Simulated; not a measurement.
Gas-phase electronic energies from the program, PBE0-D4/def2-TZVP geometries. CCSD(T)/CBS adds triple-zeta CCSD(T) − MP2 to the extrapolated MP2 energy (def2 sets, frozen cores). This one scheme is used for every species. DFT in def2-TZVPP. One conformer a species, not always the lowest.

`[CH3][AlH][SiH2]F` + `[AlH2][SH]` → `F[SiH2][S][AlH2]` + `[CH3][AlH2]`  (cleavage of the Si–Al bond)

CCSD(T)/CBS gives -18.9 kcal/mol.

Another level gave -18.7 kcal/mol. Which?
A. CAM-B3LYP/def2-TZVPP
B. B97M-V/def2-TZVPP
C. r2SCANh/def2-TZVPP
D. PBE0/def2-TZVPP

C. r2SCANh -18.7, B97M-V -21.0, CAM-B3LYP -17.7, PBE0 -16.5 kcal/mol.

Largest T1 diagnostic among the species: 0.012.

From PBE to PBE0 (25 % exact exchange), in def2-TZVPP and without D4, ΔE moves by −1.4 kcal/mol. The D4 term adds −1.3 kcal/mol with B3LYP and −0.6 kcal/mol with PBE0; it sums over pairs of atoms, weighted by their polarisabilities, and B3LYP, whose exchange is more repulsive, gets the larger term. At CCSD(T), def2-SVP lies +1.3 kcal/mol from the extrapolated value and def2-TZVPP +0.7 kcal/mol.

B3LYP here is the variant with VWN-RPA as its local correlation; programs differ in this.

CCSD(T)/CBS has its own doubt, a few kJ/mol and more with outer-core shells, so smaller differences from it don't rank the levels.

Wall-clock times of runs on species here (5 to 10 atoms): CCSD(T)/def2-SVP single point (4 runs), 0.5 to 3.3 s each; PBE0-D4/def2-TZVP vibrational analysis (4 runs), 32 s to 2.4 min each. They ran on 2 threads of Arm Neoverse V1 or Arm Neoverse V2 (where recorded). Some hosts were shared, and the program was a development build.
